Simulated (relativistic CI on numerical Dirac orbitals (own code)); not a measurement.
**Electric-dipole transitions in Rn³¹⁺**

Method of calculation: Dirac-Coulomb-Breit CI, KLI orbitals optimised for each configuration, model QED (radiative potential, 1s self-energy scaled to tabulated hydrogen-like ionisation energies), unscaled Slater integrals (own radial code, finite nucleus).

Configuration list (outside the closed core [Ar] 3d10): 4s²4p⁶4d¹⁰4f⁹, 4s²4p⁶4d¹⁰4f⁸5s, 4s²4p⁶4d⁹4f¹⁰, 4s²4p⁶4d¹⁰4f⁷5s², 4s²4p⁶4d¹⁰4f⁸5p, 4s²4p⁶4d⁸4f¹¹, 4s²4p⁵4d¹⁰4f¹⁰, 4s²4p⁶4d¹⁰4f⁸5d, 4s4p⁶4d¹⁰4f¹⁰, 4p⁶4d¹⁰4f¹¹, 4s4p⁵4d¹⁰4f¹¹. Levels of other configurations are missing.

| λ vac (Å) | Lower | Upper | A (s⁻¹) | gf | Branching (%) |
| --- | --- | --- | --- | --- | --- |
| 66.275 | 4s²4p⁶4d¹⁰4f⁹ ⁶H°15/2 [1] | 4s²4p⁶4d¹⁰4f⁸5s ⁶K13/2 [285] | 1.48e+04 | 1.36e-07 | 2.2 |
| 66.542 | 4s²4p⁶4d¹⁰4f⁹ ⁴D°3/2 [5] | 4s²4p⁶4d¹⁰4f⁸5s ²P1/2 [352] | 5.02e+05 | 6.67e-07 | 23.6 |
| 66.607 | 4s²4p⁶4d¹⁰4f⁹ ⁴G°11/2 [3] | 4s²4p⁶4d¹⁰4f⁸5s ⁴H11/2 [324] | 2.76e+04 | 2.20e-07 | 2.6 |
| 66.701 | 4s²4p⁶4d¹⁰4f⁹ ⁴F°9/2 [2] | 4s²4p⁶4d¹⁰4f⁸5s ⁴G9/2 [311] | 2.67e+04 | 1.78e-07 | 2.3 |
| 66.839 | 4s²4p⁶4d¹⁰4f⁹ ⁴F°9/2 [2] | 4s²4p⁶4d¹⁰4f⁸5s ⁴F7/2 [306] | 9.31e+04 | 4.99e-07 | 6.0 |
| 67.340 | 4s²4p⁶4d¹⁰4f⁹ ⁶H°13/2 [4] | 4s²4p⁶4d¹⁰4f⁸5s ⁴H11/2 [324] | 4.26e+04 | 3.47e-07 | 4.0 |
| 67.474 | 4s²4p⁶4d¹⁰4f⁹ ⁴G°11/2 [3] | 4s²4p⁶4d¹⁰4f⁸5s ⁶I13/2 [291] | 8.69e+03 | 8.31e-08 | 0.9 |
| 67.782 | 4s²4p⁶4d¹⁰4f⁹ ⁶F°11/2 [6] | 4s²4p⁶4d¹⁰4f⁸5s ⁴H9/2 [332] | 1.75e+04 | 1.21e-07 | 1.3 |
| 67.856 | 4s²4p⁶4d¹⁰4f⁹ ⁶H°13/2 [4] | 4s²4p⁶4d¹⁰4f⁸5s ⁴I13/2 [303] | 3.33e+04 | 3.22e-07 | 3.0 |
| 68.069 | 4s²4p⁶4d¹⁰4f⁹ ⁴F°9/2 [2] | 4s²4p⁶4d¹⁰4f⁸5s ⁴G11/2 [268] | 9.10e+04 | 7.59e-07 | 7.2 |
| 68.545 | 4s²4p⁶4d¹⁰4f⁹ ⁴K°17/2 [14] | 4s²4p⁶4d¹⁰4f⁸5s ⁴I15/2 [351] | 2.41e+05 | 2.71e-06 | 16.5 |
| 68.794 | 4s²4p⁶4d¹⁰4f⁹ ⁶H°13/2 [4] | 4s²4p⁶4d¹⁰4f⁸5s ⁶I11/2 [274] | 1.08e+05 | 9.23e-07 | 9.7 |
| 69.005 | 4s²4p⁶4d¹⁰4f⁹ ⁴F°9/2 [2] | 4s²4p⁶4d¹⁰4f⁸5s ²H11/2 [246] | 1.13e+05 | 9.66e-07 | 8.9 |
| 69.078 | 4s²4p⁶4d¹⁰4f⁹ ⁴G°11/2 [3] | 4s²4p⁶4d¹⁰4f⁸5s ⁶G13/2 [248] | 1.60e+04 | 1.60e-07 | 3.4 |
| 69.958 | 4s²4p⁶4d¹⁰4f⁹ ⁶H°13/2 [4] | 4s²4p⁶4d¹⁰4f⁸5s ⁶H15/2 [247] | 5.87e+04 | 6.90e-07 | 7.3 |
| 71.144 | 4s²4p⁶4d¹⁰4f⁹ ⁶H°13/2 [4] | 4s²4p⁶4d¹⁰4f⁸5s ⁶G11/2 [232] | 5.27e+04 | 4.80e-07 | 8.8 |
| 71.401 | 4s²4p⁶4d¹⁰4f⁹ ⁴D°3/2 [5] | 4s²4p⁶4d¹⁰4f⁸5s ⁶F5/2 [227] | 4.37e+04 | 2.00e-07 | 3.8 |
| 71.919 | 4s²4p⁶4d¹⁰4f⁹ ⁴M°19/2 [39] | 4s²4p⁶4d¹⁰4f⁸5s ²M17/2 [340] | 9.03e+04 | 1.26e-06 | 8.3 |
| 73.248 | 4s²4p⁶4d¹⁰4f⁹ ⁴M°17/2 [36] | 4s²4p⁶4d¹⁰4f⁸5s ²L17/2 [286] | 8.39e+04 | 1.21e-06 | 9.8 |
| 76.383 | 4s²4p⁶4d¹⁰4f⁹ ⁴H°9/2 [84] | 4s²4p⁶4d¹⁰4f⁸5s ⁴I11/2 [310] | 1.89e+05 | 1.99e-06 | 13.9 |
| 77.260 | 4s²4p⁶4d¹⁰4f⁹ ⁴K°15/2 [64] | 4s²4p⁶4d¹⁰4f⁸5s ⁶K17/2 [258] | 1.13e+05 | 1.82e-06 | 13.7 |

Terms are leading LS components. Brackets give the number of a level in order of energy, since labels repeat. The list gives strong lines, with weight on those to low levels, without lines whose two gauges differ by over a factor of 2.5, among the lowest 400 of 9462 levels, so that lines to higher ones, which can be the strongest, are missing. Levels whose partners in the same complex of configurations lie outside the list can be far off, and so can their lines. Rates are taken at the computed energies, electric ones in the length gauge.

At this charge energies of transitions that change n are usually good to better than 1 %, and those within a shell (Δn = 0) to a few per cent. Terms inside the open d or f shell come out 10 to 20 % too wide with unscaled integrals.

LS names give the leading component of a level, which can be under half, so a name can repeat, a term be missing and a line seem to break the LS rules.

Timing: the run behind this took 15 s (wall time) on one thread (processor not recorded).
